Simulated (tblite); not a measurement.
Calculated harmonic vibrations of the isolated species, GFN2-xTB (tblite), most abundant isotopes, no scaling. The method is semi-empirical: single wavenumbers can be off by several per cent or more. Modes of hydrogen on silicon can be 10 to 20 % off. One conformer each. Open shells enter through the occupations alone, without spin polarisation, and single modes of such species can be off by tens of per cent. Thermal functions are those of the rigid rotor and harmonic oscillator, without mixing of conformers.

Problem. Order these by their heat capacity Cp at 500 K, highest first (cal/(mol K)).
A. `O=C1C=C([SiH2]F)C(=O)O1`
B. `C[C@H](CC[O])OC(F)F` [radical]
C. `[O-][N+]1=CC=C(F)C=C1`
D. `CO[SiH2]O[Si@H](N)[SiH2][SiH3]`
E. `C(=C\C(C=C)=C)/Cl`
F. `C(/CC#N)(=C\C=O)F`

Solution. D (75.1), B (55.0), A (45.2), E (43.4), F (40.0), C (38.6).

```
                        SMILES  atoms  mass (u)  symmetry number  modes under 300 cm⁻¹  ZPE (kcal/mol)  S translation (cal/(mol K))  S rotation  S vibration  S spin      S    Cp
CO[SiH2]O[Si@H](N)[SiH2][SiH3]     21    183.00                1                    13            85.4                         44.1        32.4         90.2     0.0  166.7  75.1
           C[C@H](CC[O])OC(F)F     18    139.06                1                     8            85.1                         43.3        30.8         47.2     1.4  122.6  55.0
       O=C1C=C([SiH2]F)C(=O)O1     12    145.98                1                     6            39.5                         43.4        31.2         41.1     0.0  115.7  45.2
               C=CC(=C)/C=C/Cl     14    114.02                1                     5            66.7                         42.7        30.3         34.0     0.0  107.0  43.4
               N#CC/C(F)=C/C=O     12    113.03                1                     5            49.1                         42.7        30.3         36.5     0.0  109.5  40.0
            [O-][n+]1ccc(F)cc1     12    113.03                2                     1            51.5                         42.7        27.9         22.9     0.0   93.5  38.6
```

Entropies and Cp are for 500 K and 1 bar.

Run times: 5 of the runs behind this (GFN2-xTB harmonic vibrations; inputs of 12 to 21 atoms) needed 0.2 to 6.2 s of wall time each (median 0.44 s), on one thread of various AMD EPYC, Arm Neoverse and Intel Xeon processors. The hosts were shared with other jobs.
